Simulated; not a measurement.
Reactions of ClH$_{5}$NOScSi (`[NH2][Sc]([Cl])[O][SiH3]`).

Gas-phase electronic energies from the program, PBE0-D4/def2-TZVP geometries. CBS: MP2 limit from def2 TZ/QZ plus the TZ coupled-cluster correction, frozen cores. This one scheme is used for every species. For Ga, Mg, Sc, Se outer-core shells are correlated without core-valence functions, which leaves a few kJ/mol of doubt a bond. Scalar relativity is left out up to krypton. Each species was taken in one conformer, which may not be the lowest.

| reaction | CCSD(T)/CBS(def2) (kJ/mol) |
| --- | --- |
| `[NH2][Sc]([Cl])[O][SiH3]` + `[NH2][Ga]([NH2])[NH2]` → `[NH2][Sc]([NH2])[O][SiH3]` + `[NH2][Ga]([NH2])[Cl]` | ? |
| `[NH2][Sc]([Cl])[O][SiH3]` + H₂O → `[NH2][Sc]([OH])[Cl]` + `O[SiH3]` | 30 |
| `[NH2][Sc]([Cl])[O][SiH3]` + NH₃ → `[NH2][Sc]([NH2])[Cl]` + `O[SiH3]` | 104 |
| `[NH2][Sc]([Cl])[O][SiH3]` + CH₄ → `[CH3][Sc]([NH2])[Cl]` + `O[SiH3]` | 230 |
| `[NH2][Sc]([Cl])[O][SiH3]` + `COB(S)S` → `C[O][Sc]([Cl])[O][SiH3]` + `NB(S)S` | -55 |
| `[NH2][Sc]([Cl])[O][SiH3]` + `O[SiH3]` → `[NH2][Sc]([O][SiH3])[O][SiH3]` + HCl | 20 |
| `[NH2][Sc]([Cl])[O][SiH3]` + `O[SiH3]` → `[SiH3][O][Sc]([Cl])[O][SiH3]` + NH₃ | ? |
| `[NH2][Sc]([Cl])[O][SiH3]` + `OC#C[SeH]` → `[OH][Sc]([Cl])[O][SiH3]` + `NC#C[SeH]` | ? |
| `[NH2][Sc]([Cl])[O][SiH3]` + H₂O → `[NH2][Sc]([OH])[O][SiH3]` + HCl | 52 |
| `[NH2][Sc]([Cl])[O][SiH3]` + `[CH3][Mg][N](C)C` → `[CH3][Sc]([Cl])[O][SiH3]` + `C[N](C)[Mg][NH2]` | 58 |

(1) Fill in the missing values. (An estimate is asked.)

Largest T1 diagnostic: 0.015, for `[NH2][Sc]([OH])[O][SiH3]`.

Answers

(1) The program gave: `[NH2][Sc]([Cl])[O][SiH3]` + `[NH2][Ga]([NH2])[NH2]` → `[NH2][Sc]([NH2])[O][SiH3]` + `[NH2][Ga]([NH2])[Cl]`: +33.5 kJ/mol; `[NH2][Sc]([Cl])[O][SiH3]` + `O[SiH3]` → `[SiH3][O][Sc]([Cl])[O][SiH3]` + NH₃: -97.2 kJ/mol; `[NH2][Sc]([Cl])[O][SiH3]` + `OC#C[SeH]` → `[OH][Sc]([Cl])[O][SiH3]` + `NC#C[SeH]`: -113.6 kJ/mol.

Wall times of runs on species here (2 to 14 atoms): PBE0-D4/def2-TZVP relaxation (24 runs), 0.65 s to 1.7 min each on 2 to 4 threads, plus one NVIDIA H100 GPU for 5 of the runs; PBE0-D4/def2-TZVP vibrational analysis (24 runs), 0.8 s to 4.3 min each on 2 to 4 threads, plus one NVIDIA H100 GPU for 5 of the runs. They ran on various AMD EPYC, Arm Neoverse and Intel Xeon processors (where recorded). Some hosts and some GPUs were shared, and the program was a development build.
